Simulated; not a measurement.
Species: Es10+. Configuration: [Hg] 5f6 6p2 7d1 (not the ground configuration).

Method: Dirac Kohn-Sham, BLYP, spin-unpolarised, spherical densities, finite nucleus; open shells fill j = l - 1/2 first; Fermi nuclear charge, rms radius 5.85 fm (estimated from 0.836 A^(1/3) + 0.57 fm); computed with a radial shooting solver on a logarithmic mesh with Libxc functionals.

Energy parts (hartree):
| part | energy |
|---|---|
| total | -33941.8837 |
| kinetic | 43391.2914 |
| electron-nucleus | -88744.1687 |
| Hartree | 11955.5834 |
| exchange-correlation | -544.5898 |

Orbitals (lengths in bohr, moments of r in powers of bohr; r(90%) holds 90 % of the orbital's charge):
orbital  occ.  eigenvalue (hartree)  r(90%)
1s1/2       2             -5099.780  0.0228
2s1/2       2             -985.2405  0.0801
2p1/2       2             -954.1548  0.0688
2p3/2       4             -750.1926  0.0838
3s1/2       2             -259.1579   0.195
3p1/2       2             -244.6210   0.187
3p3/2       4             -196.7289   0.214
3d3/2       4             -173.7487   0.191
3d5/2       6             -164.4747   0.198
4s1/2       2             -73.40875   0.407
4p1/2       2             -66.64215   0.407
4p3/2       4             -53.68904   0.460
4d3/2       4             -42.96795   0.463
4d5/2       6             -40.65423   0.478
4f5/2       6             -26.53313   0.472
4f7/2       8             -25.89388   0.479
5s1/2       2             -21.61112   0.812
5p1/2       2             -18.81622   0.842
5p3/2       4             -15.44125   0.951
5d3/2       4             -11.30393    1.05
5d5/2       6             -10.78773    1.08
5f5/2       6              -6.09582    1.38
5f7/2       0              -6.00219    1.40
6s1/2       2              -7.71829    1.62
6p1/2       2              -6.73612    1.73
6p3/2       0              -5.92702    1.93
7d3/2       1              -2.64221    3.86
7d5/2       0              -2.59514    3.92

The highest occupied level is 7d3/2 at -71.898 eV. The configuration is held as typed, so some empty levels lie below it. Summed over all electrons, <r^2> = 34.67 bohr^2, which gives a Langevin (diamagnetic) susceptibility term of -27.5 x 10^-6 cm^3/mol.

The run behind this needed 0.21 s of wall time on one thread (processor not recorded).
